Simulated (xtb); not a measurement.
C36H35N, SMILES N#C[C@]12C[C@H]3[C@@H]4[C@H]5C[C@@H]6[C@H]7[C@@H]8C[C@H]9[C@@H]%10[C@H]%11C[C@H]%12[C@@H]%13[C@H]%14C[C@H]%15[C@H]8[C@@]%10%13[C@]8([C@@]7%10[C@H]5[C@H]5C[C@@H]([C@H]9%10)[C@@H]%11[C@@]8([C@H]53)[C@@H]%121)[C@]4([C@H]6%15)[C@H]%142. All values are semi-empirical tight-binding results from xtb (GFN2-xTB unless named), good for trends rather than for accurate numbers. The structure is a stationary point at GFN2-xTB. The values are those of a single conformer.

| Property | Result |
|---|---|
| point group as xtb finds it | Cs |
| orbital gap | 4.84 eV |
| dipole moment | 4.33 D |
| zero-point energy | 395.8 kcal/mol |
| G − E(el) at 298.15 K (modified RRHO) | 369.5 kcal/mol |
| static polarisability (D4 model) | 333.0 bohr³ |
| solvation energy, GFN2-xTB/ALPB(water) | -5.5 kcal/mol |
| solvation energy, GFN2-xTB/ALPB(methanol) | -13.2 kcal/mol |

Task: Give the IR lines (harmonic; lines under 4 % of the strongest left out, lines within 3 cm⁻¹ merged). (Estimate from the structure and the level; the computed values follow.)

Result: ν (cm⁻¹): 2396 (m), 2902 (w), 2905 (m), 2909 (m), 2912 (s), 2916 (vs), 2956 (m), 2960 (m), 2972 (s), 2975 (m) (against the strongest line: vs over 80 %, s over 45 %, m over 15 %, w over 4 %, vw less)
